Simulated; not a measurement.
C5H5, SMILES `C1=C[CH+]C=C1` (excited singlet) (charge 1, multiplicity 1). This singlet is an excited state, 0.29 eV above the relaxed triplet at the level frozen-core CCSD(T)/cc-pVTZ // B3LYP-D3(BJ)/def2-TZVP.

Cartesian coordinates (Å):
SMILES: C1=C[CH+]C=C1
```xyz
10

C     -1.0060    -0.6816     0.1077
C     -1.0565     0.6581     0.0383
C      0.3111     1.1089    -0.0822
C      1.2422     0.0039    -0.0873
C      0.5031    -1.1111     0.0252
H     -1.8254    -1.3800     0.2032
H     -1.9237     1.2969     0.0643
H      0.6037     2.1519    -0.1595
H      2.3131     0.0912    -0.1672
H      0.8385    -2.1381     0.0576
```
Charge +1, spin multiplicity 1.

The restricted HF start is unstable towards unrestricted orbitals.

### Question
Give the natural occupations of the active orbitals, the CASSCF energy and the corrected energy for the program with frozen-core fic-MRCISD+Q@CASSCF(2e,2o)/cc-pVTZ // B3LYP-D3(BJ)/def2-TZVP.

### Answer

natural occupations: 1.89, 0.11
CASSCF energy: -191.9921 Ha
corrected energy: -192.7380 Ha
weight of the reference: 0.850
